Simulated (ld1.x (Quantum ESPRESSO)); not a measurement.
**Building the PAW potential for Es (LDA (PZ), fully relativistic).**

ld1.x (Quantum ESPRESSO) 7.5 was run on this input:

```
&input
   title='Es', zed=99., rel=2, dft='PZ', iswitch=3,
   config='[Rn] 5f11 6d0 7s1.5 7p0', rel_dist='average',
   nld=7, rlderiv=3.75, eminld=-3.0, emaxld=5.0, deld=0.02
 /
 &inputp
   pseudotype=3, lpaw=.true., tm=.true., lloc=-1, rcloc=3.45,
   nlcc=.true., new_core_ps=.true., rcore=0.55,
   which_augfun='GAUSS', rmatch_augfun=0.75,
   file_pseudopw='Es.UPF', file_wfcaegen='ae.wfc', file_wfcncgen='nc.wfc', file_beta='beta', file_chi='chi', file_wfcusgen='us.wfc'
 /
8
7S  1  0   1.50   0.00  2.70  3.35  0.0
7S  1  0   0.00   0.85  2.70  3.35  0.0
7P  2  1   0.00   0.00  3.05  3.45  0.0
7P  2  1   0.00   0.70  3.05  3.45  0.0
6D  3  2   0.00   0.00  2.50  2.75  0.0
6D  3  2   0.00   0.45  2.50  2.75  0.0
5F  4  3  11.00   0.00  1.00  1.15  0.0
5F  4  3   0.00   4.10  1.00  1.15  0.0
 &test
   configts(1)='5f11 6d0 7s1.5 7p0'
 /
```

Command:

```bash
ld1.x < Es.in > Es.out
```

The program printed (shortened: banner, matrices, multipoles, cross overlaps and the repeated all-electron block are left out):

```
Program LD1 v.7.5
     --------------------------- All-electron run ----------------------------

     Es
     dirac relativistic calculation

     atomic number is 99.00
     dft =PZ   lsd =0 sic =0 latt =0  beta=0.20 tr2=1.0E-14
     Exchange-correlation= PZ
                           (   1   1   0   0   0   0   0)
     mesh =1297 r(mesh) =  99.97100 a.u. xmin = -7.00 dx = 0.01250
     1 Ry =  13.60569312 eV, c = 137.03599908

     n l j   nl                  e(Ry)          e(Ha)          e(eV)
     Spin orbit split results
     1 0 0.5 1S 1( 2.00)    -10207.1062     -5103.5531   -138874.7547
     2 0 0.5 2S 1( 2.00)     -1961.5838      -980.7919    -26688.7066
     2 1 0.5 2P 1( 2.00)     -1895.2516      -947.6258    -25786.2122
     2 1 1.5 2P 1( 4.00)     -1487.1938      -743.5969    -20234.3021
     3 0 0.5 3S 1( 2.00)      -506.5032      -253.2516     -6891.3277
     3 1 0.5 3P 1( 2.00)      -476.4810      -238.2405     -6482.8542
     3 1 1.5 3P 1( 4.00)      -380.6485      -190.3242     -5178.9866
     4 0 0.5 4S 1( 2.00)      -134.4214       -67.2107     -1828.8957
     4 1 0.5 4P 1( 2.00)      -120.6466       -60.3233     -1641.4812
     4 1 1.5 4P 1( 4.00)       -94.7313       -47.3656     -1288.8846
     3 2 1.5 3D 1( 4.00)      -334.7522      -167.3761     -4554.5360
     3 2 2.5 3D 1( 6.00)      -316.2168      -158.1084     -4302.3487
     5 0 0.5 5S 1( 2.00)       -30.9326       -15.4663      -420.8597
     5 1 0.5 5P 1( 2.00)       -25.2943       -12.6472      -344.1469
     5 1 1.5 5P 1( 4.00)       -18.6005        -9.3002      -253.0724
     4 2 1.5 4D 1( 4.00)       -73.3362       -36.6681      -997.7895
     4 2 2.5 4D 1( 6.00)       -68.7178       -34.3589      -934.9529
     6 0 0.5 6S 1( 2.00)        -4.5101        -2.2550       -61.3627
     5 2 1.5 5D 1( 4.00)       -10.4485        -5.2243      -142.1597
     5 2 2.5 5D 1( 6.00)        -9.4587        -4.7294      -128.6928
     4 3 2.5 4F 1( 6.00)       -40.4963       -20.2482      -550.9807
     4 3 3.5 4F 1( 8.00)       -39.2216       -19.6108      -533.6366
     6 1 0.5 6P 1( 2.00)        -2.8510        -1.4255       -38.7899
     6 1 1.5 6P 1( 4.00)        -1.8333        -0.9166       -24.9430
     5 3 2.5 5F 1( 4.71)        -0.6479        -0.3239        -8.8147
     5 3 3.5 5F 1( 6.29)        -0.5165        -0.2583        -7.0276
     6 2 1.5 6D 1( 0.00)        -0.2896        -0.1448        -3.9397
     6 2 2.5 6D 1( 0.00)        -0.2511        -0.1255        -3.4158
     7 0 0.5 7S 1( 1.50)        -0.5092        -0.2546        -6.9278
     7 1 0.5 7P 1( 0.00)        -0.2714        -0.1357        -3.6927
     7 1 1.5 7P 1( 0.00)        -0.2046        -0.1023        -2.7844
     Averaged results
     1 0     1S 1( 2.00)    -10207.1062     -5103.5531   -138874.7547
     2 0     2S 1( 2.00)     -1961.5838      -980.7919    -26688.7066
     2 1     2P 1( 6.00)     -1623.2131      -811.6065    -22084.9388
     3 0     3S 1( 2.00)      -506.5032      -253.2516     -6891.3277
     3 1     3P 1( 6.00)      -412.5927      -206.2963     -5613.6092
     4 0     4S 1( 2.00)      -134.4214       -67.2107     -1828.8957
     4 1     4P 1( 6.00)      -103.3697       -51.6849     -1406.4168
     3 2     3D 1(10.00)      -323.6310      -161.8155     -4403.2236
     5 0     5S 1( 2.00)       -30.9326       -15.4663      -420.8597
     5 1     5P 1( 6.00)       -20.8318       -10.4159      -283.4306
     4 2     4D 1(10.00)       -70.5651       -35.2826      -960.0875
     6 0     6S 1( 2.00)        -4.5101        -2.2550       -61.3627
     5 2     5D 1(10.00)        -9.8547        -4.9273      -134.0795
     4 3     4F 1(14.00)       -39.7679       -19.8839      -541.0698
     6 1     6P 1( 6.00)        -2.1725        -1.0863       -29.5586
     5 3     5F 1(11.00)        -0.5728        -0.2864        -7.7935
     6 2     6D 1( 0.00)        -0.2665        -0.1332        -3.6254
     7 0     7S 1( 1.50)        -0.5092        -0.2546        -6.9278
     7 1     7P 1( 0.00)        -0.2269        -0.1135        -3.0872

     final scf error:  6.9E-16 reached in  38 iterations

     Etot =  -67980.660429 Ry,  -33990.330215 Ha, -924924.004100 eV

     Ekin =   87459.639132 Ry,   43729.819566 Ha, 1189949.010672 eV
     Encl = -179436.436449 Ry,  -89718.218224 Ha,-2441357.089405 eV
     Eh   =   25063.716041 Ry,   12531.858020 Ha,  341009.228975 eV
     Exc  =   -1067.579153 Ry,    -533.789577 Ha,  -14525.154343 eV

     normalization and overlap integrals

     s(1S/1S) =  1.000000  <r> =   0.0122  <r2> =    0.0002  r(max) =   0.0070
     s(2S/2S) =  1.000000  <r> =   0.0502  <r2> =    0.0031  r(max) =   0.0431
     s(2P/2P) =  1.000000  <r> =   0.0402  <r2> =    0.0021  r(max) =   0.0307
     s(2P/2P) =  1.000000  <r> =   0.0515  <r2> =    0.0032  r(max) =   0.0400
     s(3S/3S) =  1.000000  <r> =   0.1314  <r2> =    0.0199  r(max) =   0.1231
     s(3P/3P) =  1.000000  <r> =   0.1229  <r2> =    0.0178  r(max) =   0.1127
     s(3P/3P) =  1.000000  <r> =   0.1430  <r2> =    0.0238  r(max) =   0.1326
     s(4S/4S) =  1.000000  <r> =   0.2837  <r2> =    0.0911  r(max) =   0.2705
     s(4P/4P) =  1.000000  <r> =   0.2809  <r2> =    0.0900  r(max) =   0.2671
     s(4P/4P) =  1.000000  <r> =   0.3196  <r2> =    0.1160  r(max) =   0.3027
     s(3D/3D) =  1.000000  <r> =   0.1228  <r2> =    0.0177  r(max) =   0.1020
     s(3D/3D) =  1.000000  <r> =   0.1285  <r2> =    0.0193  r(max) =   0.1059
     s(5S/5S) =  1.000000  <r> =   0.5775  <r2> =    0.3732  r(max) =   0.5515
     s(5P/5P) =  1.000000  <r> =   0.5957  <r2> =    0.3989  r(max) =   0.5655
     s(5P/5P) =  1.000000  <r> =   0.6774  <r2> =    0.5155  r(max) =   0.6407
     s(4D/4D) =  1.000000  <r> =   0.3134  <r2> =    0.1132  r(max) =   0.2915
     s(4D/4D) =  1.000000  <r> =   0.3245  <r2> =    0.1211  r(max) =   0.3027
     s(6S/6S) =  1.000000  <r> =   1.2781  <r2> =    1.8284  r(max) =   1.1675
     s(5D/5D) =  1.000000  <r> =   0.7425  <r2> =    0.6267  r(max) =   0.6821
     s(5D/5D) =  1.000000  <r> =   0.7707  <r2> =    0.6752  r(max) =   0.6993
     s(4F/4F) =  1.000000  <r> =   0.3077  <r2> =    0.1101  r(max) =   0.2509
     s(4F/4F) =  1.000000  <r> =   0.3130  <r2> =    0.1138  r(max) =   0.2573
     s(6P/6P) =  1.000000  <r> =   1.4298  <r2> =    2.3067  r(max) =   1.2584
     s(6P/6P) =  1.000000  <r> =   1.7186  <r2> =    3.3465  r(max) =   1.4805
     s(5F/5F) =  1.000000  <r> =   1.1385  <r2> =    1.6234  r(max) =   0.8436
     s(5F/5F) =  1.000000  <r> =   1.1890  <r2> =    1.7956  r(max) =   0.8542
     s(6D/6D) =  1.000000  <r> =   3.1223  <r2> =   11.8393  r(max) =   2.2086
     s(6D/6D) =  1.000000  <r> =   3.3987  <r2> =   14.0349  r(max) =   2.4106
     s(7S/7S) =  1.000000  <r> =   3.6491  <r2> =   15.0316  r(max) =   3.1342
     s(7P/7P) =  1.000000  <r> =   4.6978  <r2> =   25.0722  r(max) =   3.9744
     s(7P/7P) =  1.000000  <r> =   5.5501  <r2> =   34.8871  r(max) =   4.7345

     ------------------------ End of All-electron run ------------------------

     --------------------- Generating PAW atomic setup --------------------

      Generating local potential from pseudized AE potential:
      Matching radius rcloc =   3.4500

      Local pseudo, rcloc= 3.421 Estimated cut-off energy=     2.02 Ry

      Computing core charge for nlcc:

       r > 0.55 : true rho core
      Core charge pseudized with two Bessel functions
      Integrated core pseudo-charge :  41.86

     Fully relativistic calculation: |psi|^2

     Wfc 7S LC norm =  0.99995746 SC norm =  0.00004114 missing  0.00000141
     Speed at rcutus      0.356 a.u.,  v/c =  0.002601,  (v/c)^2 =  0.00000677

     Wfc 7P LC norm =  0.99997578 SC norm =  0.00002407 missing  0.00000015
     Speed at rcutus      0.370 a.u.,  v/c =  0.002701,  (v/c)^2 =  0.00000730

     Wfc 7P LC norm =  0.99998194 SC norm =  0.00001575 missing  0.00000231
     Speed at rcutus      0.297 a.u.,  v/c =  0.002170,  (v/c)^2 =  0.00000471

     Wfc 6D LC norm =  0.99993901 SC norm =  0.00006097 missing  0.00000003
     Speed at rcutus      0.558 a.u.,  v/c =  0.004069,  (v/c)^2 =  0.00001655

     Wfc 6D LC norm =  0.99994985 SC norm =  0.00004760 missing  0.00000255
     Speed at rcutus      0.556 a.u.,  v/c =  0.004058,  (v/c)^2 =  0.00001647

     Wfc 5F LC norm =  0.99950984 SC norm =  0.00049016 missing  0.00000000
     Speed at rcutus      2.758 a.u.,  v/c =  0.020123,  (v/c)^2 =  0.00040493

     Wfc 5F LC norm =  0.99953957 SC norm =  0.00046035 missing  0.00000008
     Speed at rcutus      2.774 a.u.,  v/c =  0.020244,  (v/c)^2 =  0.00040981
      Wfc-us  7S rcutus= 3.336  Estimated cut-off energy=     4.10 Ry
      Wfc-us  7S rcutus= 3.336  Estimated cut-off energy=     7.01 Ry
      Wfc-us  7P rcutus= 3.421  Estimated cut-off energy=     6.18 Ry
      Wfc-us  7P rcutus= 3.421  Estimated cut-off energy=    14.27 Ry
      Wfc-us  7P rcutus= 3.421  Estimated cut-off energy=     7.81 Ry
      Wfc-us  7P rcutus= 3.421  Estimated cut-off energy=     6.88 Ry
      Wfc-us  6D rcutus= 2.732  Estimated cut-off energy=    15.12 Ry
      Wfc-us  6D rcutus= 2.732  Estimated cut-off energy=    15.01 Ry
      Wfc-us  6D rcutus= 2.732  Estimated cut-off energy=    18.10 Ry
      Wfc-us  6D rcutus= 2.732  Estimated cut-off energy=    17.29 Ry
      Wfc-us  5F rcutus= 1.139  Estimated cut-off energy=   120.58 Ry
      Wfc-us  5F rcutus= 1.139  Estimated cut-off energy=   120.29 Ry
      Wfc-us  5F rcutus= 1.139  Estimated cut-off energy=   152.57 Ry
      Wfc-us  5F rcutus= 1.139  Estimated cut-off energy=   148.23 Ry

     Required augmentation: GAUSS   radius:    0.750000
     Message from routine us2paw:
     GAUSS augmentation functions are ususally harder than BESSEL; use BESSEL instead unless you have discontinuity in local potential

     Estimated PAW energy =-1146.819381 Ryd

     ------------------- End of pseudopotential generation -------------------

     Computing logarithmic derivative in   3.75711

       Warning: n=2, l=1 expected 0 nodes, found 1
       Setting wfc to zero for this iteration
       (This warning will only be printed once per wavefunction)

       Zero norm: self consistency problem; state:  7 (l=  1, j=1.5)
     Computing logarithmic derivative in   3.75711
     Computing the partial wave expansion
     R is outside the sphere for l=    0 j= 0.50
     R is outside the sphere for l=    0 j= 0.50
     R is outside the sphere for l=    1 j= 0.50
     R is outside the sphere for l=    1 j= 0.50
     R is outside the sphere for l=    1 j= 1.50
     R is outside the sphere for l=    1 j= 1.50
     R is outside the sphere for l=    2 j= 1.50
     R is outside the sphere for l=    2 j= 1.50
     R is outside the sphere for l=    2 j= 2.50
     R is outside the sphere for l=    2 j= 2.50
     R is outside the sphere for l=    3 j= 2.50
     R is outside the sphere for l=    3 j= 2.50
     R is outside the sphere for l=    3 j= 3.50
     R is outside the sphere for l=    3 j= 3.50

     ---------------------- Testing the pseudopotential ----------------------

     Es
     dirac relativistic calculation

     atomic number is 99.00   valence charge is 13.00
     dft = SLA  PZ   NOGX NOGC   lsd =0 sic =0 latt =0  beta=0.20 tr2=1.0E-14
     mesh =1297 r(mesh) =  99.97100 xmin = -7.00 dx = 0.01250

     n l  j  nl             e AE (Ry)       e PS (Ry)    De AE-PS (Ry)
     4 3 2.5 5F   1( 4.71)       -0.64787       -0.64787        0.00000
     4 3 3.5 5F   1( 6.29)       -0.51652       -0.51652        0.00000
     3 2 1.5 6D   1( 0.00)       -0.28956       -0.28956       -0.00000
     3 2 2.5 6D   1( 0.00)       -0.25106       -0.25106        0.00000
     1 0 0.5 7S   1( 1.50)       -0.50919       -0.50919        0.00000
     2 1 0.5 7P   1( 0.00)       -0.27141       -0.27141       -0.00000
     2 1 1.5 7P   1( 0.00)       -0.20465       -0.20465        0.00000

     eps = 3.9E-16  iter =  4

     Etot =  -67980.660429 Ry,  -33990.330215 Ha, -924924.004100 eV
     Etotps = -1146.819382 Ry,    -573.409691 Ha,  -15603.272575 eV

     Ekin =     400.357197 Ry,     200.178599 Ha,    5447.137164 eV
     Encl =    -586.147946 Ry,    -293.073973 Ha,   -7974.949083 eV
     Ehrt =     106.550522 Ry,      53.275261 Ha,    1449.693706 eV
     Ecxc =   -1067.579155 Ry,    -533.789577 Ha,  -14525.154362 eV
     (Ecc =    -143.145669 Ry,     -71.572835 Ha,   -1947.596046 eV)

     ---------------------- End of pseudopotential test ----------------------
```

Generation and configuration tests took about 4.4 s on one core of a shared server CPU.

Transferability test of the new file with ld1.x, input:

```
&input
   title='Es', zed=99., rel=2, dft='PZ', iswitch=2,
   config='[Rn] 5f11 6d0 7s1.5 7p0', rel_dist='average'
 /
 &test
   file_pseudo='Es.UPF', nconf=8,
   configts(1)='5f11 6d0 7s1.5 7p0',
   configts(2)='5f11 6d0 7s2 7p0',
   configts(3)='5f11 6d0 7s1 7p0',
   configts(4)='5f11 6d0 7s0 7p0',
   configts(5)='5f10 6d0 7s2 7p0',
   configts(6)='5f12 6d0 7s0 7p0',
   configts(7)='5f11 6d1 7s0 7p0',
   configts(8)='5f10 6d0 7s0 7p0'
 /
```

```bash
ld1.x < Es.test.in > Es.test.out
```

Pseudopotential blocks of its output, shortened (energy terms left out; the distinct warnings before each block abridged to one line each):

```
     Warning: n=2, l=1 expected 0 nodes, found 1
     ---------------------- Testing the pseudopotential ----------------------

     n l  j  nl             e AE (Ry)       e PS (Ry)    De AE-PS (Ry)
     4 3 2.5 5F   1( 4.71)       -0.64787       -0.64787        0.00000
     4 3 3.5 5F   1( 6.29)       -0.51652       -0.51652        0.00000
     3 2 1.5 6D   1( 0.00)       -0.28956       -0.28956       -0.00000
     3 2 2.5 6D   1( 0.00)       -0.25106       -0.25106        0.00000
     1 0 0.5 7S   1( 1.50)       -0.50919       -0.50919        0.00000
     2 1 0.5 7P   1( 0.00)       -0.27141       -0.27141       -0.00000
     2 1 1.5 7P   1( 0.00)       -0.20465       -0.20465        0.00000

     eps = 1.5E-16  iter =  4

     Etot =  -67980.660429 Ry,  -33990.330215 Ha, -924924.004101 eV
     Etotps = -1146.819382 Ry,    -573.409691 Ha,  -15603.272574 eV

     ---------------------- End of pseudopotential test ----------------------

          Warning: n=4, l=3 expected 0 nodes, found 1
     ---------------------- Testing the pseudopotential ----------------------

     n l  j  nl             e AE (Ry)       e PS (Ry)    De AE-PS (Ry)
     4 3 2.5 5F   1( 4.71)       -0.40922       -0.40601       -0.00321
     4 3 3.5 5F   1( 6.29)       -0.27804       -0.27489       -0.00314
     3 2 1.5 6D   1( 0.00)       -0.08119       -0.08027       -0.00092
     3 2 2.5 6D   1( 0.00)       -0.05099       -0.05029       -0.00070
     1 0 0.5 7S   1( 2.00)       -0.31145       -0.31129       -0.00016
     2 1 0.5 7P   1( 0.00)       -0.10342       -0.10324       -0.00018
     2 1 1.5 7P   1( 0.00)       -0.05729       -0.05729        0.00000

     eps = 3.1E-15  iter = 12

     Etot =  -67980.864963 Ry,  -33990.432482 Ha, -924926.786926 eV
     Etotps = -1147.023855 Ry,    -573.511928 Ha,  -15606.054582 eV
     dEtot_ae =      -0.204534 Ry
     dEtot_ps =      -0.204474 Ry,   Delta E=      -0.000060 Ry

     ---------------------- End of pseudopotential test ----------------------

          ---------------------- Testing the pseudopotential ----------------------

     n l  j  nl             e AE (Ry)       e PS (Ry)    De AE-PS (Ry)
     4 3 2.5 5F   1( 4.71)       -0.90759       -0.91226        0.00467
     4 3 3.5 5F   1( 6.29)       -0.77600       -0.78060        0.00460
     3 2 1.5 6D   1( 0.00)       -0.51847       -0.52035        0.00187
     3 2 2.5 6D   1( 0.00)       -0.47321       -0.47484        0.00163
     1 0 0.5 7S   1( 1.00)       -0.71972       -0.72052        0.00080
     2 1 0.5 7P   1( 0.00)       -0.45403       -0.45462        0.00059
     2 1 1.5 7P   1( 0.00)       -0.36739       -0.36739        0.00000

     eps = 3.3E-15  iter = 11

     Etot =  -67980.353643 Ry,  -33990.176822 Ha, -924919.830066 eV
     Etotps = -1146.512450 Ry,    -573.256225 Ha,  -15599.096557 eV
     dEtot_ae =       0.306786 Ry
     dEtot_ps =       0.306932 Ry,   Delta E=      -0.000146 Ry

     ---------------------- End of pseudopotential test ----------------------

          ---------------------- Testing the pseudopotential ----------------------

     n l  j  nl             e AE (Ry)       e PS (Ry)    De AE-PS (Ry)
     4 3 2.5 5F   1( 4.71)       -1.47735       -1.49786        0.02051  !
     4 3 3.5 5F   1( 6.29)       -1.34510       -1.36540        0.02029  !
     3 2 1.5 6D   1( 0.00)       -1.01584       -1.02727        0.01142  !
     3 2 2.5 6D   1( 0.00)       -0.95696       -0.96773        0.01078  !
     1 0 0.5 7S   1( 0.00)       -1.15502       -1.16454        0.00952  !
     2 1 0.5 7P   1( 0.00)       -0.82817       -0.83558        0.00741  !
     2 1 1.5 7P   1( 0.00)       -0.69679       -0.69679        0.00000

     eps = 6.9E-15  iter =  8

     Etot =  -67979.415371 Ry,  -33989.707686 Ha, -924907.064221 eV
     Etotps = -1145.570481 Ry,    -572.785241 Ha,  -15586.280416 eV
     dEtot_ae =       1.245058 Ry
     dEtot_ps =       1.248901 Ry,   Delta E=      -0.003842 Ry

     ---------------------- End of pseudopotential test ----------------------

          ---------------------- Testing the pseudopotential ----------------------

     n l  j  nl             e AE (Ry)       e PS (Ry)    De AE-PS (Ry)
     4 3 2.5 5F   1( 4.29)       -1.32342       -1.34401        0.02059  !
     4 3 3.5 5F   1( 5.71)       -1.18400       -1.20440        0.02040  !
     3 2 1.5 6D   1( 0.00)       -0.68112       -0.68257        0.00146
     3 2 2.5 6D   1( 0.00)       -0.62030       -0.62235        0.00205
     1 0 0.5 7S   1( 2.00)       -0.82336       -0.85498        0.03162  !
     2 1 0.5 7P   1( 0.00)       -0.52538       -0.52604        0.00066
     2 1 1.5 7P   1( 0.00)       -0.42066       -0.42066        0.00000

     eps = 2.5E-16  iter = 19

     Etot =  -67980.091647 Ry,  -33990.045823 Ha, -924916.265419 eV
     Etotps = -1146.232850 Ry,    -573.116425 Ha,  -15595.292404 eV
     dEtot_ae =       0.568783 Ry
     dEtot_ps =       0.586532 Ry,   Delta E=      -0.017749 Ry

     ---------------------- End of pseudopotential test ----------------------

          ---------------------- Testing the pseudopotential ----------------------

     n l  j  nl             e AE (Ry)       e PS (Ry)    De AE-PS (Ry)
     4 3 2.5 5F   1( 5.14)       -0.55206       -0.51743       -0.03463  !
     4 3 3.5 5F   1( 6.86)       -0.42824       -0.39504       -0.03320  !
     3 2 1.5 6D   1( 0.00)       -0.37062       -0.36577       -0.00485
     3 2 2.5 6D   1( 0.00)       -0.33763       -0.33421       -0.00342
     1 0 0.5 7S   1( 0.00)       -0.60736       -0.60777        0.00040
     2 1 0.5 7P   1( 0.00)       -0.36655       -0.36853        0.00197
     2 1 1.5 7P   1( 0.00)       -0.29452       -0.29452        0.00000

     eps = 2.7E-16  iter = 12

     Etot =  -67980.339639 Ry,  -33990.169819 Ha, -924919.639525 eV
     Etotps = -1146.480950 Ry,    -573.240475 Ha,  -15598.667980 eV
     dEtot_ae =       0.320790 Ry
     dEtot_ps =       0.338431 Ry,   Delta E=      -0.017641 Ry

     ---------------------- End of pseudopotential test ----------------------

          ---------------------- Testing the pseudopotential ----------------------

     n l  j  nl             e AE (Ry)       e PS (Ry)    De AE-PS (Ry)
     4 3 2.5 5F   1( 4.71)       -0.83900       -0.83655       -0.00244
     4 3 3.5 5F   1( 6.29)       -0.70767       -0.70525       -0.00241
     3 2 1.5 6D   1( 0.40)       -0.47462       -0.47422       -0.00040
     3 2 2.5 6D   1( 0.60)       -0.43259       -0.43229       -0.00030
     1 0 0.5 7S   1( 0.00)       -0.68644       -0.68685        0.00041
     2 1 0.5 7P   1( 0.00)       -0.42999       -0.43008        0.00010
     2 1 1.5 7P   1( 0.00)       -0.35002       -0.35002        0.00000

     eps = 6.2E-15  iter =  9

     Etot =  -67980.120658 Ry,  -33990.060329 Ha, -924916.660136 eV
     Etotps = -1146.279664 Ry,    -573.139832 Ha,  -15595.929344 eV
     dEtot_ae =       0.539771 Ry
     dEtot_ps =       0.539717 Ry,   Delta E=       0.000054 Ry

     ---------------------- End of pseudopotential test ----------------------

          ---------------------- Testing the pseudopotential ----------------------

     n l  j  nl             e AE (Ry)       e PS (Ry)    De AE-PS (Ry)
     4 3 2.5 5F   1( 4.29)       -2.56444       -2.70347        0.13904  !
     4 3 3.5 5F   1( 5.71)       -2.42375       -2.56035        0.13660  !
     3 2 1.5 6D   1( 0.00)       -1.79073       -1.85285        0.06212  !
     3 2 2.5 6D   1( 0.00)       -1.70796       -1.76650        0.05854  !
     1 0 0.5 7S   1( 0.00)       -1.78970       -1.83531        0.04561  !
     2 1 0.5 7P   1( 0.00)       -1.38715       -1.42817        0.04102  !
     2 1 1.5 7P   1( 0.00)       -1.19676       -1.23071        0.03395  !

     eps = 4.7E-15  iter =  7

     Etot =  -67977.483320 Ry,  -33988.741660 Ha, -924880.777321 eV
     Etotps = -1143.563405 Ry,    -571.781703 Ha,  -15558.972759 eV
     dEtot_ae =       3.177110 Ry
     dEtot_ps =       3.255976 Ry,   Delta E=      -0.078867 Ry

     ---------------------- End of pseudopotential test ----------------------
```
